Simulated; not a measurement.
Values are calculated unless marked as measured or tabulated.
These are the eigenvalues of the occupied orbitals of an atom or ion with whole-number occupations (hartree). Level of theory: scalar-relativistic Kohn-Sham, PBE, spin-unpolarised, spherical densities, finite nucleus; Fermi nuclear charge, rms radius of each element as measured or else 0.836 A^(1/3) + 0.57 fm (a radial shooting solver on a logarithmic mesh with Libxc functionals).

| orbital | eigenvalue |
|---|---|
| 1s | -3724.550 |
| 2s | -682.6759 |
| 2p | -577.5961 |
| 3s | -169.5393 |
| 3p | -139.9068 |
| 3d | -111.8987 |
| 4s | -42.15451 |
| 4p | -32.44994 |
| 4d | -21.91323 |
| 4f | -10.47602 |
| 5s | -9.63117 |
| 5p | -6.76204 |
| 5d | -3.59254 |
| 6s | -2.42301 |
| 6p | -1.74002 |

Which element is it, and in what charge state? The configuration may be excited.

Answer. Z = 87, francium, charge +4: Fr4+ in [Hg] 6p3. The list shows which subshells hold electrons but not how many an open one holds; the 1s level, -3724.5 hartree, gives Z - s = 86.3 by -(Z - s)^2/2, which with screening and relativity narrows Z to a few neighbours, and the depths of the outer levels then fix element, charge and occupations together.

The run behind this took 0.22 s (wall time) on one thread of Arm Neoverse N1. The host was shared with other jobs, which can slow a run.
